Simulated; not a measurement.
All-electron atom: the lead ion Pb53+ in [Ne] 3s2 3p5 3d10 4s1 4p1 (not the ground configuration).

All-electron calculation, scalar-relativistic Kohn-Sham, PBEsol, spin-polarised, spherical densities, finite nucleus; open shells are filled with parallel spins first (spin-orbit coupling, left out, can overturn this in heavy ions); Fermi nuclear charge, rms radius 5.5012 fm. Program: a radial shooting solver on a logarithmic mesh with Libxc functionals.

Energy parts (hartree):
total: -18583.9904
kinetic: 21240.5816
electron-nucleus: -42713.2588
Hartree: 3151.9078
exchange-correlation: -263.2211

Orbitals (lengths in bohr, moments of r in powers of bohr; <r^-3> diverges for s and p1/2):
[
 {"orbital": "1s up", "occ.": "1", "eigenvalue (hartree)": "-3349.608", "<r^-3>": "-"},
 {"orbital": "1s down", "occ.": "1", "eigenvalue (hartree)": "-3349.361", "<r^-3>": "-"},
 {"orbital": "2s up", "occ.": "1", "eigenvalue (hartree)": "-689.9574", "<r^-3>": "-"},
 {"orbital": "2s down", "occ.": "1", "eigenvalue (hartree)": "-689.8082", "<r^-3>": "-"},
 {"orbital": "2p up", "occ.": "3", "eigenvalue (hartree)": "-608.2839", "<r^-3>": "29740"},
 {"orbital": "2p down", "occ.": "3", "eigenvalue (hartree)": "-608.0805", "<r^-3>": "29730"},
 {"orbital": "3s up", "occ.": "1", "eigenvalue (hartree)": "-243.6047", "<r^-3>": "-"},
 {"orbital": "3s down", "occ.": "1", "eigenvalue (hartree)": "-243.2645", "<r^-3>": "-"},
 {"orbital": "3p up", "occ.": "3", "eigenvalue (hartree)": "-219.9423", "<r^-3>": "7290"},
 {"orbital": "3p down", "occ.": "2", "eigenvalue (hartree)": "-219.5900", "<r^-3>": "7295"},
 {"orbital": "3d up", "occ.": "5", "eigenvalue (hartree)": "-196.9634", "<r^-3>": "892.9"},
 {"orbital": "3d down", "occ.": "5", "eigenvalue (hartree)": "-196.6635", "<r^-3>": "894.4"},
 {"orbital": "4s up", "occ.": "1", "eigenvalue (hartree)": "-120.9449", "<r^-3>": "-"},
 {"orbital": "4s down", "occ.": "0", "eigenvalue (hartree)": "-120.2390", "<r^-3>": "-"},
 {"orbital": "4p up", "occ.": "1", "eigenvalue (hartree)": "-111.8738", "<r^-3>": "2591"},
 {"orbital": "4p down", "occ.": "0", "eigenvalue (hartree)": "-111.1679", "<r^-3>": "2595"},
 {"orbital": "4d up", "occ.": "0", "eigenvalue (hartree)": "-102.7602", "<r^-3>": "315.8"},
 {"orbital": "4d down", "occ.": "0", "eigenvalue (hartree)": "-102.0923", "<r^-3>": "317.1"},
 {"orbital": "5s up", "occ.": "0", "eigenvalue (hartree)": "-72.16491", "<r^-3>": "-"}
]

The highest occupied level is 4p up at -3044.2 eV. The configuration is held as typed, so some empty levels lie below it. The electron density at the nucleus is 2.947e+06 e/bohr^3 (large components only). The density falls to 0.001 e/bohr^3 at r = 0.82 bohr.

The calculation behind this needed 0.16 s of wall time on one thread (processor not recorded).
